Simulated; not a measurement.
Consider the ligand exchange at a B–C bond: `BC1=CB1` + `C=C(O)[SiH3]` → `BOC(=C)[SiH3]` + `B1C=C1`.

Computed with an electronic-structure code on PBE0-D4/def2-TZVP structures; ΔE is electronic, products minus reactants. CBS: MP2 limit from def2 TZ/QZ plus the TZ coupled-cluster correction, frozen cores. This one scheme is used for every species. Each species was taken in one conformer, which may not be the lowest.

`BC1=CB1`:

Z-matrix (Å, degrees):
```
B
B 1 2.154
C 1 1.457 2 46.3
H 1 1.195 2 110.5 3 111.2
H 1 1.195 2 110.5 3 -111.2
C 2 1.444 1 95.2 3 0.0
H 2 1.178 1 110.1 3 -180.0
H 6 1.078 2 155.8 1 -180.0
```

`C=C(O)[SiH3]`:

Cartesian coordinates in Å:
```
C -1.482 0.260 0.581
C -0.190 0.441 0.314
O 0.436 1.561 0.789
Si 0.775 -0.808 -0.698
H -2.044 0.981 1.167
H -1.998 -0.617 0.216
H 1.359 1.569 0.526
H 1.343 -0.146 -1.904
H -0.120 -1.920 -1.092
H 1.922 -1.322 0.101
```

`BOC(=C)[SiH3]`:

```xyz
12

B    -0.225    1.063    1.775
O    -0.598   -0.132    1.278
C    -0.276   -0.563    0.007
C    -0.706   -1.768   -0.354
Si    0.733    0.507   -1.173
H    -0.570    1.314    2.890
H     0.424    1.822    1.108
H    -1.287   -2.382    0.327
H    -0.484   -2.157   -1.338
H     2.084    0.801   -0.630
H     0.045    1.789   -1.475
H     0.860   -0.294   -2.416
```

`B1C=C1`:

Cartesian coordinates in Å:
```
B -0.524 -0.595 0.444
C -0.221 0.280 -0.694
C 0.677 0.237 0.308
H -1.205 -1.369 1.022
H -0.356 0.771 -1.648
H 1.630 0.676 0.567
```

| species | CCSD(T)/CBS(def2) energy (Eh) |
| --- | --- |
| `BC1=CB1` | -128.02582 |
| `C=C(O)[SiH3]` | -443.92889 |
| `BOC(=C)[SiH3]` | -469.35478 |
| `B1C=C1` | -102.63332 |

(1) Work out ΔE.

Largest T1 diagnostic among the species: 0.014.

Results:

(1) ΔE = (-469.35478) + (-102.63332) − (-128.02582) − (-443.92889) = -0.03339 Eh = -87.7 kJ/mol.

In def2-TZVPP, CCSD(T) changes the Hartree–Fock value by +32.6 kJ/mol (the triples alone add +5.6 kJ/mol) and MP2 changes it by +36.6 kJ/mol. From PBE to PBE0 (25 % exact exchange), in def2-TZVPP and without D4, ΔE moves by −10.5 kJ/mol.

Wall-clock times of runs on species here (6 to 12 atoms): PBE0-D4/def2-TZVPP single point (4 runs), 0.85 to 2.8 s each on 2 to 4 threads; PBE0-D4/def2-TZVP relaxation (4 runs), 4.5 to 52 s each on 2 to 4 threads; CCSD(T)/def2-TZVPP single point (4 runs), 2.7 s to 2 min each on 2 to 4 threads; PBE0-D4/def2-TZVP vibrational analysis (3 runs), 16 s to 2.1 min each on 2 threads. They ran on AMD EPYC 7B13 or Arm Neoverse V2. The hosts were shared, and the program was a development build.
